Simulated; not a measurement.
`C#C[SiH2]S` + H₂O → `O[SiH2]S` + `C#C` at 700 K and 1 bar (formal hydrolysis of the Si–C bond).

Calculated with an electronic-structure code (gas phase, PBE0-D4/def2-TZVP geometries, no zero-point term in ΔE). CCSD(T)/CBS is the MP2 limit (def2-TZVPP, def2-QZVPP) plus CCSD(T) − MP2 in def2-TZVPP, frozen cores. This one scheme is used for every species. Each species was taken in one conformer, which may not be the lowest.

```tsv
species	CCSD(T)/CBS energy (Eh)	H − E (kJ/mol)	S (J/(mol·K))
`C#C[SiH2]S`	-765.33192	186.4	423.7
H₂O	-76.37941	80.5	218.4
`O[SiH2]S`	-764.50758	164.6	382.9
`C#C`	-77.22717	102.1	244.4
```

H − E and S are ideal-gas, rigid-rotor, harmonic terms from PBE0-D4/def2-TZVP, for one conformer and one mirror image of each species. 1 Eh = 2625.50 kJ/mol, R = 8.31446 J/(mol·K).

By hand: ΔE, ΔH, ΔS and ΔG.

ΔE = (-764.50758) + (-77.22717) − (-765.33192) − (-76.37941) = -0.02342 Eh = -61.5 kJ/mol. Δ(H − E) = 164.6 + 102.1 − 186.4 − 80.5 = -0.2, so ΔH = -61.7 kJ/mol. ΔS = 382.9 + 244.4 − 423.7 − 218.4 = -14.8 J/(mol·K). ΔG = -61.7 − 700 × (-14.8)/1000 = -51.3 kJ/mol.

By hand: the equilibrium constant, and the temperature at which ΔG would vanish if ΔH and ΔS stayed fixed.

log₁₀ K = −ΔG/(RT ln 10) = 3.8. ΔG = 0 at ΔH/ΔS = 4169 K, far beyond where these terms or the molecules hold.

The number of gas molecules stays the same, so ΔS is small and ΔH decides. A doubt of 5 kJ/mol in ΔE shifts log₁₀ K by 0.4 here. Other conformers and mirror images would add mixing entropy, several J/(mol·K) or more a flexible species. These are equilibria of isolated gas molecules and say nothing of rates. Largest T1 diagnostic: 0.013 (customary marks: 0.02 for closed shells, 0.045 for open ones).

Wall-clock times of runs on species here (3 to 8 atoms): PBE0-D4/def2-TZVPP single point (4 runs), 0.2 to 4.7 s each; CCSD(T)/def2-QZVPP single point (2 runs), 1.4 to 10 s each; PBE0-D4/def2-TZVP relaxation (4 runs), 0.8 to 34 s each; MP2/def2-QZVPP single point (2 runs), 23 to 24 s each; CCSD(T)/def2-TZVPP single point (4 runs), 0.3 to 66 s each; PBE0-D4/def2-TZVP vibrational analysis (4 runs), 0.8 s to 2 min each. They ran on 2 threads of AMD EPYC 7571 or Arm Neoverse V1 (where recorded). Some hosts were shared, and the program was a development build.
